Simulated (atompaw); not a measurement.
# Cutoff test, rhenium (Re), PAW (atompaw)

| Property | Result |
| --- | --- |
| Element | Re |
| Generator | atompaw 4.2.0.5 |
| Type | PAW |
| Functional | PBE |
| Relativity | scalar-relativistic |
| Frozen core | [Kr] 4d10 4f14 |
| Valence charge | 15 |
| Reference configuration | 5s2 5p6 5d5 6s1.5 6p0.5 |
| Partial waves | 5s (bound): rc 1.30 bohr; 6s (bound): rc 2.05 bohr; 5p (bound): rc 1.50 bohr; 6p (bound): rc 1.90 bohr; 5d (bound): rc 2.55 bohr; 5d channel at 3.25 Ry: rc 2.55 bohr |
| Local potential | bessel scheme, radius 1.85 bohr |
| Core correction | smooth core density matched at 1.65 bohr |
| Augmentation charge | besselshape compensation charge, radius 2.05 bohr; PAW radius 2.55 bohr; waves and projectors: custom polynom vanderbiltortho |

The pseudo-atom Hamiltonian at the reference potential is diagonalised in spherical Bessel functions j_l(qr) that vanish at 20 bohr, with q² up to the cutoff. All-electron valence levels (Ry): 5s -6.3307, 6s -0.4808, 5p -3.5204, 6p -0.1288, 5d -0.4536.

Q: How do the lowest levels (Ry) of each channel move with the cutoff, and are there ghosts?

A:

| cutoff (Ry) | s #1 | s #2 | s #3 | p #1 | p #2 | p #3 | d #1 | d #2 | f #1 | Σ f·Δε (mRy) |
| --- | --- | --- | --- | --- | --- | --- | --- | --- | --- | --- |
| 8 | -6.0165 | -0.4610 | -0.0199 | -1.6506 | -0.0635 | 0.0467 | -0.3369 | 0.0407 | 0.0923 | 12493.2 |
| 12 | -6.2900 | -0.4797 | -0.0215 | -2.8054 | -0.1137 | 0.0315 | -0.4491 | 0.0397 | 0.0923 | 4403.3 |
| 18 | -6.3117 | -0.4804 | -0.0216 | -3.4362 | -0.1282 | 0.0285 | -0.4526 | 0.0397 | 0.0923 | 548.8 |
| 25 | -6.3173 | -0.4807 | -0.0216 | -3.5163 | -0.1286 | 0.0285 | -0.4534 | 0.0397 | 0.0923 | 52.4 |
| 40 | -6.3300 | -0.4808 | -0.0216 | -3.5197 | -0.1288 | 0.0284 | -0.4536 | 0.0397 | 0.0923 | 5.8 |
| 50 | -6.3303 | -0.4808 | -0.0216 | -3.5202 | -0.1288 | 0.0284 | -0.4536 | 0.0397 | 0.0923 | 1.9 |
| 60 | -6.3304 | -0.4808 | -0.0216 | -3.5204 | -0.1288 | 0.0284 | -0.4536 | 0.0397 | 0.0923 | 0.8 |
| 80 | -6.3307 | -0.4808 | -0.0216 | -3.5204 | -0.1288 | 0.0284 | -0.4536 | 0.0397 | 0.0923 | 0.1 |
| 400 | -6.3307 | -0.4808 | -0.0216 | -3.5204 | -0.1288 | 0.0284 | -0.4536 | 0.0397 | 0.0923 | 0.0 |

Result: no extra level below or beside the all-electron valence levels (s, p, d, f tested); 10 mRy is reached at 40 Ry and 1 mRy at 60 Ry.

Time and hardware: the atompaw run behind this needed 16 s on one thread (processor not recorded).
